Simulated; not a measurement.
Reactions of BrH₃Sn (`[Br][SnH3]`).

Isolated molecules relaxed with PBE0-D4/def2-TZVP; ΔE leaves out vibrations. CBS: MP2 limit from def2 TZ/QZ plus the TZ coupled-cluster correction, frozen cores. This one scheme is used for every species, atoms too. No spin–orbit coupling; open shells (•) take unrestricted orbitals. Elements past krypton have def2 core potentials. For Br, Sn outer-core shells are correlated without core-valence functions, so the limit isn't a true one: a few kJ/mol of doubt a bond, and 10 to 20 or more in all where bonds break to atoms. Scalar relativity is left out up to krypton. Each species was taken in one conformer, which may not be the lowest.

Order these by ΔE at CCSD(T)/CBS, lowest first. (An estimate is asked.)
A. `[Br][SnH3]` + `C[SiH2]Cl` → `C[SiH](Cl)[SnH3]` + HBr
B. `[Br][SnH3]` + `BrB1CCO1` → `[Br][SnH2][Br]` + `B1CCO1`
C. `[Br][SnH3]` + `C#[C][Zn][F]` → `C#[C][SnH3]` + `[F][Zn][Br]`
D. `[Br][SnH3]` + H₂S → `[SH][SnH3]` + HBr
E. `[Br][SnH3]` + `[SiH3]`• → `[Br][SnH2]`• + SiH₄
F. `[Br][SnH3]` + H• → `[Br][SnH2]`• + H₂
G. `[Br][SnH3]` + `[AlH2][SH]` → `[AlH2][S][SnH3]` + HBr
H. `[Br][SnH3]` + `OC(F)(F)F` → `FC(F)(F)[O][SnH3]` + HBr

F (-1.31 eV), E (-0.75 eV), B (-0.23 eV), C (-0.10 eV), G (+0.37 eV), D (+0.49 eV), H (+0.66 eV), A (+0.86 eV).

Largest T1 diagnostic: 0.017, for `C#[C][Zn][F]`.

Wall-clock times of runs on species here (2 to 11 atoms): PBE0-D4/def2-TZVP relaxation (20 runs), 0.15 to 62 s each; PBE0-D4/def2-TZVP vibrational analysis (19 runs), 0.15 s to 3.2 min each. They ran on 2 to 4 threads of various AMD EPYC and Arm Neoverse processors (where recorded). Some hosts were shared, and the program was a development build.
